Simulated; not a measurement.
Harmonic frequencies (cm⁻¹) at PBE0-D4/def2-TZVP from the program: 153, 326, 347, 404, 440, 542, 570, 592, 630, 698, 723, 863, 934, 1053, 1100, 1171, 1209, 1224, 1319, 1392, 1454, 1945, 1988, 2666, 3046, 3091, 3131.

(1) Which molecule is it?
A. `[BH]1CO[CH2][GaH]1`
B. `[CH3][Ga]1[BH]O[CH2]1`
C. `C[O][Al]([F])[SiH3]`
D. `B[CH2][Ga]1[CH2][O]1`

Answers

(1) A.

Wall times of runs on species here: PBE0-D4/def2-TZVP vibrational analysis (4 runs), 1.7 to 3.1 min each. They ran on 4 threads of various Arm Neoverse and Intel Xeon processors. Shared hosts; development build.
